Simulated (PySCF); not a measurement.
C3H9AlS.
SMILES with atom numbers: `[CH3:1][CH2:2][S:3][AlH:4][CH3:5]` (hydrogens: H6, H7, H8 on C1; H9, H10 on C2; H11 on Al4; H12, H13, H14 on C5)

Torsions of this conformer, `[CH3:1][CH2:2][S:3][AlH:4][CH3:5]`: C1–C2–S3–Al4 89°, C2–S3–Al4–C5 -178°.

The closed-shell ground state was solved at several levels (PySCF, density fitting, gas phase, non-relativistic). The structure is a single PBE0-D3(BJ)/def2-SVP conformer in the gas phase; no vibrational or solvent corrections.

```
       level  basis functions  total energy (Eh)  HOMO (eV)  LUMO (eV)  gap (eV)  dipole (D)
 HF/pcSseg-1              144          -758.2730      -9.67       1.73     11.40        1.45
KT2/pcSseg-1              144          -767.8087      -5.99      -1.76      4.23        1.03
PBE/pcSseg-1              144          -759.8760      -5.91      -1.68      4.23        1.02
PBE0/cc-pVDZ              123          -759.9964      -6.91      -0.82      6.09        0.97
PBE0/cc-pVTZ              284          -760.0640      -6.99      -0.88      6.11        1.00
```

(1) What might PBE0/6-31G* (96 basis functions) give for the same quantities?

(2) How much does the basis alone move the frontier levels among the 3 PBE0 rows (the withheld one included)?

(3) How far do the dipole and the HOMO energy spread over the levels?

## Answers

(1) Total energy -759.9550 Eh, HOMO -6.89 eV, LUMO -0.82 eV, gap 6.07 eV, dipole 1.18 D.

(2) The HOMO by 0.10 eV and the LUMO by 0.06 eV. By rising basis size (HOMO, LUMO in eV): 6-31G* -6.89, -0.82; cc-pVDZ -6.91, -0.82; cc-pVTZ -6.99, -0.88.

(3) The dipole runs from 0.97 to 1.45 D (mean 1.11 D) and the HOMO from -9.67 to -5.91 eV.

Wall time of the runs with 14 atoms in the input: HF/pcSseg-1 NMR shielding, 8.4 s; PBE0/6-31G* NMR shielding, 13 s; PBE0/cc-pVDZ NMR shielding, 17 s; KT2/pcSseg-1 NMR shielding, 18 s; PBE/pcSseg-1 NMR shielding, 19 s; PBE0/cc-pVTZ NMR shielding, 58 s. They ran on one thread of Arm Neoverse N1 or Arm Neoverse V1. The times give a sense of scale, and aren't a controlled comparison. The hosts were shared, so the times are rough.
